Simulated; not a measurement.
Ionisation ladder of uranium, from U66+ to U87+. Each ion is in the ground configuration listed by NIST, and IE = E(next ion) - E(this ion). Calculated with a radial shooting solver on a logarithmic mesh with Libxc functionals: scalar-relativistic Kohn-Sham, exchange-only LDA, spin-polarised, spherical densities, point nucleus; open shells are filled with parallel spins first (spin-orbit coupling, left out, can overturn this in heavy ions).

U66+: configuration [Ar] 3d8; E (hartree) -23762.4392; IE, Delta-SCF (eV) 7808.4; IE, NIST (eV) 7730; kind theory; error (eV) +78.4
U67+: configuration [Ar] 3d7; E (hartree) -23475.4842; IE, Delta-SCF (eV) 7979.3; IE, NIST (eV) 7910; kind theory; error (eV) +69.3
U68+: configuration [Ar] 3d6; E (hartree) -23182.2502; IE, Delta-SCF (eV) 8150.6; IE, NIST (eV) 8090; kind theory; error (eV) +60.6
U69+: configuration [Ar] 3d5; E (hartree) -22882.7201; IE, Delta-SCF (eV) 8371.3; IE, NIST (eV) 8260; kind theory; error (eV) +111.3
U70+: configuration [Ar] 3d4; E (hartree) -22575.0802; IE, Delta-SCF (eV) 8548.7; IE, NIST (eV) 8650; kind theory; error (eV) -101.3
U71+: configuration [Ar] 3d3; E (hartree) -22260.9195; IE, Delta-SCF (eV) 8727.1; IE, NIST (eV) 8830; kind theory; error (eV) -102.9
U72+: configuration [Ar] 3d2; E (hartree) -21940.2061; IE, Delta-SCF (eV) 8906.1; IE, NIST (eV) 9030; kind theory; error (eV) -123.9
U73+: configuration [Ar] 3d1; E (hartree) -21612.9146; IE, Delta-SCF (eV) 9085.5; IE, NIST (eV) 9210; kind theory; error (eV) -124.5
U74+: configuration [Ar]; E (hartree) -21279.0295; IE, Delta-SCF (eV) 9987.0; IE, NIST (eV) 9720; kind theory; error (eV) +267.0
U75+: configuration [Ne] 3s2 3p5; E (hartree) -20912.0123; IE, Delta-SCF (eV) 10146.0; IE, NIST (eV) 9870; kind theory; error (eV) +276.0
U76+: configuration [Ne] 3s2 3p4; E (hartree) -20539.1548; IE, Delta-SCF (eV) 10302.3; IE, NIST (eV) 10040; kind theory; error (eV) +262.3
U77+: configuration [Ne] 3s2 3p3; E (hartree) -20160.5521; IE, Delta-SCF (eV) 10506.7; IE, NIST (eV) 10200; kind theory; error (eV) +306.7
U78+: configuration [Ne] 3s2 3p2; E (hartree) -19774.4387; IE, Delta-SCF (eV) 10668.7; IE, NIST (eV) 11410; kind theory; error (eV) -741.3
U79+: configuration [Ne] 3s2 3p1; E (hartree) -19382.3720; IE, Delta-SCF (eV) 10828.1; IE, NIST (eV) 11600; kind theory; error (eV) -771.9
U80+: configuration [Ne] 3s2; E (hartree) -18984.4480; IE, Delta-SCF (eV) 12030.2; IE, NIST (eV) 11990; kind theory; error (eV) +40.2
U81+: configuration [Ne] 3s1; E (hartree) -18542.3449; IE, Delta-SCF (eV) 12209.6; IE, NIST (eV) 12160; kind theory; error (eV) +49.6
U82+: configuration [Ne]; E (hartree) -18093.6489; IE, Delta-SCF (eV) 26283; IE, NIST (eV) 25260; kind theory; error (eV) +1023.0
U83+: configuration [He] 2s2 2p5; E (hartree) -17127.7654; IE, Delta-SCF (eV) 26713; IE, NIST (eV) 25680; kind theory; error (eV) +1032.7
U84+: configuration [He] 2s2 2p4; E (hartree) -16146.0919; IE, Delta-SCF (eV) 27134; IE, NIST (eV) 26150; kind theory; error (eV) +983.6
U85+: configuration [He] 2s2 2p3; E (hartree) -15148.9488; IE, Delta-SCF (eV) 27704; IE, NIST (eV) 26590; kind theory; error (eV) +1114.1
U86+: configuration [He] 2s2 2p2; E (hartree) -14130.8426; IE, Delta-SCF (eV) 28144; IE, NIST (eV) 31060; kind theory; error (eV) -2915.6
U87+: configuration [He] 2s2 2p1; E (hartree) -13096.5539; IE, Delta-SCF (eV) 28576; IE, NIST (eV) 31640; kind theory; error (eV) -3064.1

Reference values: NIST Atomic Spectra Database (exp. = measured, semi-emp. = semi-empirical, theory = theoretical value adopted there). The ionisation energy per charge of the ion left behind rises most, in proportion, at U82+ ([Ne]), from 148.90 to 316.66 eV. Open shells are spherical and high-spin; term and fine-structure splittings are not resolved. Spin-orbit splitting is averaged out at the scalar-relativistic level. Nuclear size, the Breit interaction and QED, all absent here, shift the 1s and 2s values of heavy ions.

Timing: 23 timed runs behind this took 0.06 to 0.25 s of wall time each (median 0.18 s), on one thread (processor not recorded).
